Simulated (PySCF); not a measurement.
SMILES C1(C=S)=CC=CC=C1, C7H6S

Geometry (Å), atoms numbered from 1 in this order:
```xyz
14

S     3.4432   -0.9572    0.0759
C     2.3193    0.0412   -0.5411
C     0.8931    0.0706   -0.2340
C     0.0759    1.0167   -0.8756
C    -1.2877    1.0730   -0.6061
C    -1.8508    0.1836    0.3084
C    -1.0484   -0.7630    0.9536
C     0.3113   -0.8198    0.6856
H     2.6259    0.7994   -1.2808
H     0.5240    1.7113   -1.5917
H    -1.9148    1.8120   -1.1098
H    -2.9217    0.2261    0.5216
H    -1.4931   -1.4583    1.6694
H     0.9613   -1.5494    1.1755
```

Method: PySCF 2.14.0, quadratic response CAM-B3LYP/aug-cc-pVDZ first hyperpolarisability, Taylor convention, gas phase. Geometry: PBE0-D3(BJ)/def2-SVP.

Task: Give the tensor of the static β(0;0,0) in the axes of these coordinates.

Result: In au, Taylor convention; rows are the first index (the induced dipole):
|  | xx | yy | zz | xy | xz | yz |
| --- | --- | --- | --- | --- | --- | --- |
| x | -918.4 | -15.0 | -1.0 | +152.9 | +78.4 | -24.1 |
| y | +152.9 | +13.9 | +7.5 | -15.0 | -24.1 | -0.2 |
| z | +78.4 | -0.2 | -13.5 | -24.1 | -1.0 | +7.5 |

Norm of βᵢ = ⅓ Σⱼ (βᵢⱼⱼ + βⱼᵢⱼ + βⱼⱼᵢ): 952.8 au, hyper-Rayleigh value 398.0 au.

Time and hardware: the PySCF run behind this (14 atoms in its input) took 81 s of wall time on one thread of Arm Neoverse N1, with a peak memory of 0.99 GiB. The host was shared with other jobs.
